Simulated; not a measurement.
Reactions of `F[Si](Cl)(O[SiH3])O[SiH3]`.

Program: an electronic-structure code. Geometries: PBE0-D4/def2-TZVP. ΔE: electronic, gas phase. CCSD(T)/CBS adds triple-zeta CCSD(T) − MP2 to the extrapolated MP2 energy (def2 sets, frozen cores). This one scheme is used for every species. Functionals use def2-TZVPP. For Ga, Ge, Sc outer-core shells are correlated without core-valence functions, which leaves a few kJ/mol of doubt a bond. Scalar relativity is left out up to krypton. One conformer a species, not always the lowest.

```csv
reaction,PBE0-D4 (kJ/mol),ωB97M-V (kJ/mol),CCSD/CBS(def2) (kJ/mol)
`F[Si](Cl)(O[SiH3])O[SiH3]` + `[NH2][Al]([OH])[F]` → `[NH2][Al]([F])[O][SiH3]` + `O[Si](F)(Cl)O[SiH3]`,-6,-7,-5
`F[Si](Cl)(O[SiH3])O[SiH3]` + CH₃SH → `CS[SiH3]` + `O[Si](F)(Cl)O[SiH3]`,41,50,56
`F[Si](Cl)(O[SiH3])O[SiH3]` + `NCN` → `NCN[SiH3]` + `O[Si](F)(Cl)O[SiH3]`,57,60,64
`F[Si](Cl)(O[SiH3])O[SiH3]` + `[OH][Sc]([OH])[Cl]` → `O[Si](F)(O[SiH3])O[SiH3]` + `[OH][Sc]([Cl])[Cl]`,-55,-54,-57
`F[Si](Cl)(O[SiH3])O[SiH3]` + `OB(O)O[SiH3]` → `OB(O[SiH3])O[SiH3]` + `O[Si](F)(Cl)O[SiH3]`,29,29,32
`F[Si](Cl)(O[SiH3])O[SiH3]` + `[OH][Ge][OH]` → `[OH][Ge][O][SiH3]` + `O[Si](F)(Cl)O[SiH3]`,0,0,1
`F[Si](Cl)(O[SiH3])O[SiH3]` + `[CH3][GaH][SiH3]` → `[SiH3]O[SiH](Cl)O[SiH3]` + `[CH3][Ga]([F])[SiH3]`,40,41,44
`F[Si](Cl)(O[SiH3])O[SiH3]` + `C=CCS` → `C=CCS[SiH3]` + `O[Si](F)(Cl)O[SiH3]`,35,45,51
`F[Si](Cl)(O[SiH3])O[SiH3]` + `[CH3][AlH2]` → `F[SiH](Cl)O[SiH3]` + `[CH3][AlH][O][SiH3]`,-35,-37,-37
```

Question: Give the CCSD(T)/CBS values in the same order. (Estimate.)

Answer: the program gave: -5, 52, 62, -55, 31, 0, 41, 46, -38 kJ/mol.

Largest T1 diagnostic: 0.015, for `[OH][Sc]([OH])[Cl]`.

Wall times of runs on species here (5 to 14 atoms): PBE0-D4/def2-TZVPP single point (23 runs), 0.35 to 11 s each on 2 to 4 threads, plus one NVIDIA H100 GPU for 5 of the runs; PBE0-D4/def2-TZVP vibrational analysis (17 runs), 7.5 s to 3.6 min each on 2 to 4 threads. They ran on various AMD EPYC, Arm Neoverse and Intel Xeon processors (where recorded). Some hosts and some GPUs were shared, so the times are rough. The program was a development build.
